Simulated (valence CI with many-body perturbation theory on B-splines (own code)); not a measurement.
**Level structure of Rf21+**

Computed by valence CI with perturbative core correlation (CI+MBPT): five valence electrons over a frozen Dirac-Fock core [Xe] 4f14 5d10, radial functions for each j: 7 s, 7 p, 7 d, 7 f, 4 g, 2 h, with the one-electron correlation potential Σ1 (screened to all orders), the two-electron term Σ2, the three-electron term Σ3, Breit, model QED; selected single and double excitations, second order for the rest, scaled by the run's own slope (own B-spline code, finite nucleus).

No measured levels were compared; by estimate terms of the open shell hold to a few per cent of their energy, and close levels can change places. Core correlation moves these levels by up to 18000 cm⁻¹, and in measured spectra 5 to 20 % of such shifts remained as error; rates that hang on mixing are uncertain with them. Among the levels kept, up to 510 cm⁻¹ of a level comes from second order outside the variational space, and about a tenth of that is noise between levels of different J, which matters for small intervals. The start configuration was taken from a lighter ion of the sequence.

Levels 46 to 52 of 52, with energies above the lowest level, (5f5/2^3 6s^2) J=9/2. "Leading %" is the weight of the configuration and term that name the level; weights of strongly mixed levels are sums over their largest components and can fall short. In the jj column 3d3/2^4 stands for four electrons in 3d with j = 3/2.

| No. | Configuration | Term | J | E (cm⁻¹) | Leading % | g | Leading jj |
| --- | --- | --- | --- | --- | --- | --- | --- |
| 46 | 5f4.6s | 6I | 9/2 | 166050 | 31 | 0.981 | 5f5/2^3 5f7/2 6s (54 %) |
| 47 | 5f4.6s | 6F | 1/2 | 167550 | 74 | -0.465 | 5f5/2^3 5f7/2 6s (91 %) |
| 48 | 5f2.6s2.6p | 4G° | 5/2 | 168930 | 51 | 0.747 | 5f5/2^2 6s^2 6p1/2 (90 %) |
| 49 | 5f2.6s2.6p | 2G° | 7/2 | 169480 | 34 | 0.869 | 5f5/2^2 6s^2 6p1/2 (90 %) |
| 50 | 5f4.6s | 6I | 13/2 | 170890 | 61 | 1.096 | 5f5/2^3 5f7/2 6s (61 %) |
| 51 | 5f4.6s | 4G | 7/2 | 171640 | 29 | 1.003 | 5f5/2^3 5f7/2 6s (78 %) |
| 52 | 5f4.6s | 6F | 3/2 | 172330 | 41 | 0.691 | 5f5/2^3 5f7/2 6s (88 %) |

Cost: the calculation behind this took 23 min (wall time) on one thread of Intel Xeon at 2.3 GHz. The host was shared with other jobs.
